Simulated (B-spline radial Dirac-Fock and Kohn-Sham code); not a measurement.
# How the binding energies of Md⁶³⁺ add up

System: the Md⁶³⁺ ion, [Kr] 4d2; nuclear rms radius 5.8921 fm (A = 258).

Model: Dirac-Fock ΔSCF + Breit + QED. Program: a radial finite-basis atomic code. Correlation energy is missing from these numbers. Energies are counted from the vacuum level.

All terms are in eV, carry their sign (relaxation lowers the binding energy) and add up to the binding energy; ⟨r⟩ is the mean radius of the orbital in the initial state.

```
subshell  −ε (Koopmans)  relaxation    Breit  self-energy  vacuum polarisation  binding energy  ⟨r⟩ (bohr)
      1s       150484.9      -72.57  -672.90      -505.23               146.18        149380.4       0.012
      2s        32418.2      -28.46   -89.85       -88.69                25.20         32236.4       0.049
   2p1/2        31474.7      -34.61  -146.71       -12.49                 4.21         31285.1       0.039
   2p3/2        25300.8      -26.99   -72.66        -8.35                -0.69         25192.1       0.050
      3s        11176.7       -7.00   -20.29       -21.44                 6.16         11134.1       0.126
   3p1/2        10755.9       -8.17   -32.63        -3.66                 1.16         10712.6       0.117
   3p3/2         9239.1       -6.07   -15.73        -2.47                -0.22          9214.6       0.136
   3d3/2         8607.7       -8.25   -14.30         1.15                -0.25          8586.1       0.117
   3d5/2         8317.9       -7.45    -9.81         0.45                -0.23          8300.8       0.123
      4s         5270.1       -1.02    -6.78        -7.09                 2.05          5257.2       0.254
   4p1/2         5067.9       -1.19   -10.56        -1.19                 0.40          5055.4       0.248
   4p3/2         4558.4       -0.88    -5.03        -0.84                -0.08          4551.6       0.276
      4d         4229.6       -0.97    -3.43         0.21                -0.08          4225.3       0.270
```

For the deepest level, K (1s), the Breit terms make up -0.450 % of the binding energy, QED -0.240 % and orbital relaxation -0.049 %.

Spin-orbit splittings: 2p 6093.0 eV, 3p 1498.0 eV, 3d 285.2 eV, 4p 503.8 eV.

Going to the tabulated ground configuration of the next ion removes an electron from N4,5 (4d), computed at 4225.3 eV. NIST lists 4286 ± 19 eV as the ionisation energy of this species (theoretical), +60.69 eV from the computed value. Where a p, d or f shell is open in either ion the computed value averages over both j values and all terms, while the table refers to the lowest levels; that difference holds spin-orbit splitting (largest in heavy or highly charged ions), term energies where several electrons share open shells, and correlation, and it can reach 10 % or more.
